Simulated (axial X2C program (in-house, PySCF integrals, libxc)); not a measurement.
**Spin–orbit effects down a group: molecules with Br, CCSD(T)**

All values come from calculations with an in-house relativistic program for diatomic molecules, spin-free (one-electron X2C) or two-component (2c: spin–orbit coupling with atomic mean-field Coulomb and Gaunt terms, which also bring small scalar terms), in Dyall basis sets with cores contracted in-house; open shells are unrestricted.

Basis sets: At dyall-cv3z, Br dyall-cv3z, Cl dyall-av3z, F dyall-av3z, I dyall-cv3z. Frozen shells (counts by l): BrF Br 3s2p1d, F 1s, 14 electrons correlated; BrCl Br 3s2p1d, Cl 2s1p, 14 electrons correlated; IBr I 4s3p2d, Br 3s2p1d, 14 electrons correlated; AtBr At 5s4p3d1f, Br 3s2p1d, 14 electrons correlated. Coupled cluster in natural virtuals with an MP2 remainder. Where the outer core of a metal is frozen, bonds come out longer and ionisation energies lower.

```json
{"molecule": "BrF", "spin-free state": "M_S = 0, Λ = 0", "Re (Å)": "1.768", "ωe (cm⁻¹)": "667.8", "De (eV)": "2.62", "2c state": "Ω = 0", "Re 2c (Å)": "1.770", "ωe 2c (cm⁻¹)": "663.7", "De 2c (eV)": "2.48"}
{"molecule": "BrCl", "spin-free state": "M_S = 0, Λ = 0", "Re (Å)": "2.162", "ωe (cm⁻¹)": "432.7", "De (eV)": "2.21", "2c state": "Ω = 0", "Re 2c (Å)": "2.164", "ωe 2c (cm⁻¹)": "430.2", "De 2c (eV)": "2.04"}
{"molecule": "IBr", "spin-free state": "M_S = 0, Λ = 0", "Re (Å)": "2.491", "ωe (cm⁻¹)": "267.4", "De (eV)": "1.97", "2c state": "Ω = 0", "Re 2c (Å)": "2.501", "ωe 2c (cm⁻¹)": "260.1", "De 2c (eV)": "1.58"}
{"molecule": "AtBr", "spin-free state": "M_S = 0, Λ = 0", "Re (Å)": "2.582", "ωe (cm⁻¹)": "237.2", "De (eV)": "1.89", "2c state": "Ω = 0", "Re 2c (Å)": "2.646", "ωe 2c (cm⁻¹)": "209.3", "De 2c (eV)": "1.37"}
```

Each entry is the lowest single determinant of a limited PBE0 search at one distance. De goes to single-determinant-based atoms at the same level (for ions the charge split of lowest energy) and is withheld (n/a) where an atom does not fit its ground term or J level. Main or longest-lived isotopes.

Time and hardware: 8 timed runs behind this (inputs of 2 atoms) took 32 to 48 s of wall time each (median 36 s), on one thread of Arm Neoverse V1 or Intel Xeon 6975P-C (Granite Rapids). The hosts were shared, so the times are rough.
